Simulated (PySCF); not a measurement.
These 3 structures share the formula C3H6B2. The calculation used PBE0-D3(BJ)/def2-SVP geometry optimisation, gas phase in PySCF. One conformer each; no zero-point energy, no entropy. No frequencies were run at this level. Point groups hold within 0.08 Å.

Question: Order them by energy at this level, lowest first, and give relative energies in kJ/mol.
A. `[BH2:1][BH:2][CH:3]1[CH:4]=[CH:5]1` with B1–B2–C3–C4 150°
B. `[BH2:1][CH:2]([BH2:3])[C:4]#[CH:5]` with H–B1–C2–B3 58° and -122°, B1–C2–B3–H 122° and -58°
C. `[BH2:1][CH2:2][BH:3][C:4]#[CH:5]` with H–B1–C2–B3 118° and -62°, B1–C2–B3–C4 -107°

Answer: C (0.0), B (80.5), A (157.9).

As drawn, the lowest has a C≡C bond, which the highest lacks; the highest has a three-membered ring and a C=C bond outside aromatic rings, which the lowest lacks.

| SMILES | E (Eh) | E rel (kJ/mol) | dipole (D) | point group | A, B, C (MHz) |
| --- | --- | --- | --- | --- | --- |
| BCBC#C | -167.19687 | 0.0 | 0.97 | C1 | 15578, 2454, 2367 |
| BC(B)C#C | -167.16621 | 80.5 | 0.67 | Cs | 9644, 3721, 2860 |
| BBC1C=C1 | -167.13673 | 157.9 | 1.63 | Cs | 18660, 2738, 2634 |

Question: How do the relative energies change in single points at CAM-B3LYP/pcSseg-2 (no added dispersion term) on the same geometries?

Answer: 
| SMILES | PBE0-D3(BJ)/def2-SVP (kJ/mol) | CAM-B3LYP/pcSseg-2 (kJ/mol) | shift |
| --- | --- | --- | --- |
| BCBC#C | 0.0 | 0.0 | 0.0 |
| BC(B)C#C | 80.5 | 81.4 | +0.9 |
| BBC1C=C1 | 157.9 | 182.6 | +24.7 |

Each column counts from its own lowest isomer. The order is unchanged; the largest shift is 24.7 kJ/mol.

Wall time of the runs with 11 atoms in the input: PBE0-D3(BJ)/def2-SVP geometry optimisation (3 runs), 18 to 35 s each; CAM-B3LYP/pcSseg-2 NMR shielding (3 runs), 31 to 63 s each. They ran on one thread of Arm Neoverse N1 or Arm Neoverse V2 (where recorded). This isn't a like-for-like benchmark. Some hosts were shared, so the times are rough.
